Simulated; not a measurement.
Input (B2PLYP/def2-TZVPD):

Input:
```yaml
crystal:
  periodic: [false, false, false]
  atoms:
    - {symbol: N, position_ang: [0.17179256, 0.21719815, 0.17938509]}
    - {symbol: H, position_ang: [-0.29166902, -0.45401269, 0.77957238]}
    - {symbol: H, position_ang: [-0.53335689, 0.68929411, -0.37327670]}
    - {symbol: H, position_ang: [0.78301799, -0.28839223, -0.45016018]}
    - {symbol: H, position_ang: [-1.16053999, -1.46727622, -1.21183115]}
basis:
  gaussian:
    orbitals: def2-TZVPD
hamiltonian:
  xc: {name: B2PLYP}
total_charge: -1
magnetization: {spin_polarized: false}
correlation: {electrons: outside_noble_gas}
```

End of the output:

```
integrals: 0.02 GiB planned
549 factors; integrals over basis functions are off by at most 9.4e-4 eV
mean field: 0.14 GiB planned
mean field evaluation 1: about -1548.9835 eV, gradient 1.4e1 eV
mean field evaluation 2: about -1548.9841 eV, gradient 1.4e1 eV
mean field evaluation 4: about -1549.9908 eV, gradient 3.2e0 eV
mean field evaluation 8: about -1550.0106 eV, gradient 9.9e-2 eV
mean field evaluation 16: about -1550.0107 eV, gradient 8.3e-6 eV
mean field -1550.01066642 eV, -56.9618413559 hartree, gradient 8.3e-6 eV, S^2 0.000000; 0 other end points of the search recorded, 0 dependent functions left out
1 core orbitals not correlated
reference -1550.01080602 eV, -56.9618464863 hartree; 5, 5 occupied and 67, 67 virtual orbitals, 549 factors
second order -8.52691877 eV of doubles, -0.00000000 eV of singles
Total energy: -1552.31307409 eV, -57.0464532772 hartree
```

This state (charge -1, singlet) is run at the relaxed geometry of the species with charge 0 and multiplicity 2.
